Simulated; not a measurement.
# Telling isomers of CH7AlSi2 apart by their spectra

These gas-phase data were calculated for one isomer of CH7AlSi2 at PBE0-D3(BJ)/def2-SVP (harmonic, unscaled wavenumbers; equilibrium rotational constants with average atomic masses):

| Quantity | Value |
| --- | --- |
| rotational constants | 4.617, 2.255, 1.643 GHz |
| all wavenumbers above 1500 cm⁻¹ | 3178, 3170, 3061, 2199, 2155, 2131, 1916 |
| dipole moment | 1.07 D (PBE0/def2-TZVPD) |

Candidates:

(1) `C[Si@@H]1[AlH][SiH2]1`, a singlet
(2) `[CH2]1[AlH][SiH2][SiH2]1`, a singlet

**Question.** Assign the data to one candidate and say why.

**Answer.** Candidate (1). 3 modes lie between 2000 and 2380 cm⁻¹, one for each Si–H bond, while (2) has 4.

The same quantities for all candidates:

|  | rotational constants (GHz) | wavenumbers above 1500 cm⁻¹ | dipole (D) | E above the lowest, PBE0-D3(BJ)/def2-SVP (kcal/mol) |
| --- | --- | --- | --- | --- |
| (1) | 4.617, 2.255, 1.643 | 3178, 3170, 3061, 2199, 2155, 2131, 1916 | 1.07 | 16.6 |
| (2) | 3.68, 3.487, 1.951 | 3149, 3035, 2225, 2208, 2194, 2188, 1920 | 1.03 | 0.0 |

Programs: an electronic-structure code.

Timing: 6 timed runs behind this (inputs of 11 atoms) took 5.7 to 80 s of wall time each (median 26 s), on 2 threads of Intel Xeon 6975P-C (Granite Rapids). Launch command: `dft run input.yaml --threads 2 --pin off --max-ram 4350MiB --events-out events.jsonl --progress --plain --runs-dir runs`. The hosts were shared with other jobs. The program was a development build.
